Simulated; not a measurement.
The numbers below are computed, except where a source is named.
Sg9+, 97 electrons, occupied as [Rn] 5f11.

Level of theory: Dirac Kohn-Sham, BLYP, spin-unpolarised, spherical densities, finite nucleus; open shells are shared between the two j in proportion to 2j + 1; Fermi nuclear charge, rms radius 5.97 fm (estimated from 0.836 A^(1/3) + 0.57 fm) (a radial shooting solver on a logarithmic mesh with Libxc functionals).

Energy parts (hartree):
total: -40725.7401
kinetic: 54943.8194
electron-nucleus: -109323.5273
Hartree: 14278.7742
exchange-correlation: -624.8063

Orbitals (lengths in bohr, moments of r in powers of bohr):
\begin{tabular}{lrrr}
orbital & occ. & eigenvalue (hartree) & <r^4> \\ \hline
1s1/2 & 2 & -6073.665 & 8.827e-08 \\
2s1/2 & 2 & -1206.127 & 0.00001101 \\
2p1/2 & 2 & -1171.956 & 5.922e-06 \\
2p3/2 & 4 & -878.9907 & 0.00001509 \\
3s1/2 & 2 & -321.7739 & 0.0003930 \\
3p1/2 & 2 & -305.4169 & 0.0003217 \\
3p3/2 & 4 & -235.4830 & 0.0006319 \\
3d3/2 & 4 & -209.8244 & 0.0003851 \\
3d5/2 & 6 & -197.0758 & 0.0004604 \\
4s1/2 & 2 & -92.59581 & 0.007488 \\
4p1/2 & 2 & -84.76938 & 0.007316 \\
4p3/2 & 4 & -65.28560 & 0.01317 \\
4d3/2 & 4 & -53.02582 & 0.01277 \\
4d5/2 & 6 & -49.70408 & 0.01480 \\
4f5/2 & 6 & -33.56879 & 0.01279 \\
4f7/2 & 8 & -32.61480 & 0.01371 \\
5s1/2 & 2 & -26.42115 & 0.1136 \\
5p1/2 & 2 & -23.04132 & 0.1268 \\
5p3/2 & 4 & -17.67839 & 0.2275 \\
5d3/2 & 4 & -12.72108 & 0.3155 \\
5d5/2 & 6 & -11.92897 & 0.3685 \\
5f5/2 & 4.71429 & -6.18967 & 0.8837 \\
5f7/2 & 6.28571 & -6.03490 & 0.9579 \\
6s1/2 & 2 & -8.10391 & 1.946 \\
6p1/2 & 2 & -6.91805 & 2.554 \\
6p3/2 & 4 & -5.74958 & 4.596 \\
6d3/2 & 0 & -4.22684 & 8.991 \\
6d5/2 & 0 & -4.08692 & 10.26 \\
6f5/2 & 0 & -2.62926 & 34.59 \\
6f7/2 & 0 & -2.60612 & 36.06 \\
7s1/2 & 0 & -3.69193 & 25.86 \\
7p1/2 & 0 & -3.27438 & 34.68 \\
7p3/2 & 0 & -2.92180 & 52.60 \\
\end{tabular}

The highest occupied level is 6p3/2 at -156.45 eV. For comparison, the ionisation energy in NIST's Atomic Spectra Database is 170 eV (theoretical). In exact Kohn-Sham theory the highest level is minus the ionisation energy, but local and semilocal functionals leave it too shallow, through self-interaction and a potential that decays too fast; potentials with the right tail come closer. Summed over all electrons, <r^2> = 31.44 bohr^2, which gives a Langevin (diamagnetic) susceptibility term of -24.9 x 10^-6 cm^3/mol.

Beside tabulated values, note that spin-unpolarised runs miss the spin-polarisation part of the exchange energy of open shells.

Time and hardware: the run behind this took 0.16 s of wall time on one thread (processor not recorded).
